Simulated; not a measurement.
Consider the cleavage of the Si–Si bond: `F[SiH]([SiH3])P` + `OC(O)=S` → `OC(=S)O[SiH3]` + `F[SiH2]P`.

Computed with an electronic-structure code on PBE0-D4/def2-TZVP structures; ΔE is electronic, products minus reactants. CCSD(T)/CBS is the MP2 limit (def2-TZVPP, def2-QZVPP) plus CCSD(T) − MP2 in def2-TZVPP, frozen cores. Functionals use def2-TZVPP. B3LYP here is the variant with VWN-RPA as its local correlation; programs differ in this. One conformer a species, not always the lowest.

`F[SiH]([SiH3])P`:

Z-matrix (Å, degrees):
```
Si
Si 1 2.341
P 1 2.251 2 113.7
F 1 1.609 2 108.9 3 120.5
H 1 1.488 2 111.7 3 -120.9
H 2 1.487 1 112.3 3 -178.5
H 2 1.487 1 109.4 3 -56.9
H 2 1.488 1 107.9 3 61.3
H 3 1.423 1 90.8 2 -63.0
H 3 1.421 1 94.7 2 30.5
```

`OC(O)=S`:

```xyz
6

O    -0.337   -0.722    0.668
C    -0.074    0.258   -0.200
O     1.214    0.295   -0.487
S    -1.184    1.270   -0.823
H    -1.288   -0.699    0.838
H     1.669   -0.403    0.004
```

`OC(=S)O[SiH3]`:

Z-matrix (Å, degrees):
```
Si
O 1 1.701
H 1 1.480 2 101.0
H 1 1.477 2 110.3 3 -117.3
H 1 1.477 2 110.3 3 117.3
C 2 1.308 1 120.0 3 -180.0
S 6 1.644 2 125.0 1 0.0
O 6 1.322 2 110.2 1 -180.0
H 8 0.966 6 106.9 2 180.0
```

`F[SiH2]P`:

```xyz
7

F     0.096    1.016    1.846
Si    0.057   -0.172    0.770
P     0.491    0.690   -1.256
H     1.127   -1.142    1.109
H    -1.274   -0.816    0.885
H    -0.866    1.026   -1.510
H     0.370   -0.600   -1.845
```

Is it downhill or uphill in electronic energy at CCSD(T)/CBS, and by how much? (Best estimate.)

The calculation gave: Downhill: ΔE = -1.00 eV.

What do these levels give: B3LYP-D4, PBE0, HF/def2-TZVPP, SCS-MP2/def2-TZVPP, SCS-MP2/def2-QZVPP, MP2/CBS(def2)? (Best estimate.)

The program gave: B3LYP-D4 -0.95, PBE0 -0.81, HF/def2-TZVPP -1.18, SCS-MP2/def2-TZVPP -1.13, SCS-MP2/def2-QZVPP -1.13, MP2/CBS(def2) -1.10 eV.

Largest T1 diagnostic among the species: 0.016.

In def2-TZVPP, CCSD(T) changes the Hartree–Fock value by +0.17 eV (the triples alone add +0.02 eV) and MP2 changes it by +0.08 eV. From PBE to PBE0 (25 % exact exchange), in def2-TZVPP and without D4, ΔE moves by −0.08 eV.

Wall times of runs on species here (6 to 10 atoms): PBE0-D4/def2-TZVPP single point (4 runs), 1.2 to 4.5 s each on 2 to 4 threads; B3LYP-D4/def2-TZVPP single point (4 runs), 1.5 to 7 s each on 2 to 4 threads; MP2/def2-QZVPP single point (4 runs), 7 to 25 s each on 2 to 4 threads; PBE0-D4/def2-TZVP relaxation (4 runs), 9 to 32 s each on 2 to 4 threads; PBE0-D4/def2-TZVP vibrational analysis (3 runs), 34 s to 2.8 min each on 2 threads; CCSD(T)/def2-TZVPP single point (4 runs), 15 s to 7.1 min each on 2 to 4 threads. They ran on various Arm Neoverse and Intel Xeon processors. The hosts were shared, so the times are rough. The program was a development build.
